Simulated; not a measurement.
`CC(C)[O][Sn][O]C(C)C` + `SB(S)Cl` → `CC(C)[O][Sn][SH]` + `CC(C)OB(S)Cl`  (redistribution)

Calculated with an electronic-structure code (gas phase, PBE0-D4/def2-TZVP geometries, no zero-point term in ΔE). CCSD(T)/CBS is the MP2 limit (def2-TZVPP, def2-QZVPP) plus CCSD(T) − MP2 in def2-TZVPP, frozen cores. Functionals use def2-TZVPP. B3LYP here is the variant with VWN-RPA as its local correlation; programs differ in this. Elements past krypton have def2 core potentials. For Sn outer-core shells are correlated without core-valence functions, which leaves a few kJ/mol of doubt a bond. One conformer a species, not always the lowest.

`CC(C)[O][Sn][O]C(C)C`:

```xyz
23

C    -2.059    2.255    0.444
C    -1.625    1.535   -0.819
C    -2.676    0.552   -1.299
O    -0.424    0.842   -0.568
Sn    1.286    1.175   -1.521
O     2.298   -0.152   -0.486
C     1.817   -0.978    0.560
C     1.201   -2.239   -0.017
C     2.977   -1.284    1.486
H    -2.993    2.801    0.286
H    -2.209    1.532    1.249
H    -1.293    2.966    0.764
H    -1.478    2.293   -1.611
H    -3.626    1.055   -1.497
H    -2.350    0.058   -2.217
H    -2.839   -0.216   -0.539
H     1.039   -0.446    1.123
H     1.937   -2.774   -0.623
H     0.856   -2.905    0.778
H     0.343   -1.989   -0.645
H     3.404   -0.360    1.881
H     2.652   -1.903    2.327
H     3.762   -1.818    0.944
```

`SB(S)Cl`:

Cartesian coordinates in Å:
```
S 1.442 -0.259 -0.142
B -0.308 -0.067 0.212
S -1.372 0.912 -0.852
Cl -1.062 -0.820 1.606
H 1.728 -1.040 0.913
H -0.428 1.275 -1.737
```

`CC(C)[O][Sn][SH]`:

```xyz
14

C    -0.714    0.631    1.181
C    -0.259    0.956   -0.229
C     1.237    0.778   -0.411
O    -0.984    0.212   -1.186
Sn   -1.238   -1.673   -1.669
S     0.201   -2.778   -0.011
H    -1.793    0.773    1.272
H    -0.478   -0.403    1.443
H    -0.220    1.284    1.906
H    -0.502    2.009   -0.431
H     1.525    1.023   -1.435
H     1.789    1.435    0.267
H     1.539   -0.252   -0.203
H    -0.103   -3.995   -0.493
```

`CC(C)OB(S)Cl`:

Cartesian coordinates in Å:
```
C -0.787 -1.398 0.422
C -0.595 0.078 0.154
C -1.103 0.954 1.274
O 0.806 0.346 0.009
B 1.492 0.315 -1.137
S 3.267 0.655 -1.036
Cl 0.724 -0.036 -2.701
H -0.258 -1.691 1.331
H -1.848 -1.622 0.551
H -0.411 -1.996 -0.410
H -1.094 0.348 -0.782
H -0.596 0.709 2.210
H -0.927 2.008 1.052
H -2.176 0.804 1.412
H 3.506 0.527 -2.349
```

| level | ΔE (kJ/mol) |
| --- | --- |
| B3LYP-D4 | -94.4 |
| ωB97X-V | -88.7 |
| ωB97M-V | -93.1 |
| HF/def2-TZVPP | -106.7 |
| HF/def2-QZVPP | -107.0 |
| MP2/def2-QZVPP | -84.4 |
| MP2/CBS(def2) | -84.2 |
| CCSD/CBS(def2) | -90.3 |

Q: What does CCSD(T)/CBS give? (An estimate is asked.)

A: Computed: -87.4 kJ/mol. The listed levels differ from it by -7.0, -1.3, -5.7, -19.3, -19.6, 3.0, 3.2, -2.9 kJ/mol.

Largest T1 diagnostic among the species: 0.016.

From PBE to PBE0 (25 % exact exchange), in def2-TZVPP and without D4, ΔE moves by −7.8 kJ/mol. In def2-TZVPP, CCSD(T) changes the Hartree–Fock value by +19.0 kJ/mol (the triples alone add +2.9 kJ/mol) and MP2 changes it by +22.2 kJ/mol.

CCSD(T)/CBS has its own doubt, a few kJ/mol and more with outer-core shells, so smaller differences from it don't rank the levels.

Wall times of runs on species here (6 to 23 atoms): B3LYP-D4/def2-TZVPP single point (4 runs), 2.4 to 4 s each on 2 to 4 threads, plus one NVIDIA H100 GPU for 3 of the runs; wB97X-V/def2-TZVPP single point (4 runs), 3.3 to 5 s each on 2 to 4 threads, plus one NVIDIA H100 GPU for 3 of the runs; B97M-V/def2-TZVPP single point (2 runs), 3.5 to 6 s each on 4 threads, plus one NVIDIA H100 GPU for one of the runs; MP2/def2-QZVPP single point (4 runs), 4.4 to 8.1 s each on 2 to 4 threads, plus one NVIDIA H100 GPU for 3 of the runs; CCSD(T)/def2-TZVPP single point (4 runs), 7 to 74 s each on 2 to 4 threads, plus one NVIDIA H100 GPU for 3 of the runs; PBE0-D4/def2-TZVP vibrational analysis, 47 s on 4 threads. They ran on AMD EPYC 7R13 or Arm Neoverse V1. The hosts and some GPUs were shared, so the times are rough. The program was a development build.
